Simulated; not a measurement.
Someone proposes this structure and relaxes it. [GeH5Si]+ (intended: bonds 2 Ge–H, 1 Ge–Si, 3 H–Si), bond Ge2-H7 stretched by 0.5 A.

```xyz
7

Si    -1.3209     0.1039     0.0035
Ge     1.2064    -0.1962    -0.0084
H     -1.6981    -0.8078    -1.0911
H     -1.4245     1.5414    -0.2678
H     -1.6039    -0.3467     1.3690
H      2.0984    -1.4725     0.0452
H      2.7428     1.1780    -0.0502
```
Charge +1, spin multiplicity 1.

### Question
What does the optimisation end at, by PBE/def2-TZVP, restricted as run?

### Answer
After 18 energy evaluations the energy has fallen by 116.1 kJ/mol and the intended bonds are there. Against the start: Newly counted as bonds: Ge2–H7 (2.06 → 1.55 Å). The end point (Cs): minimum.

Final geometry:
```xyz
7

Si    -1.1345     0.1263    -0.0441
Ge     1.2661    -0.1250    -0.0253
H     -1.6396    -0.9281    -0.9603
H     -1.3854     1.5377    -0.4336
H     -1.3709    -0.1591     1.4059
H      2.0040    -1.4687    -0.2353
H      2.2605     1.0170     0.2929
```

Bonds are judged by distance (1.2 times the sum of covalent radii, 1.32 for bridging hydrogen, 1.5 where pieces are held stiffly; atoms across a flat four-ring of two O, N, S or halogen bridges, and doubly bridged s-block atoms, are not joined).
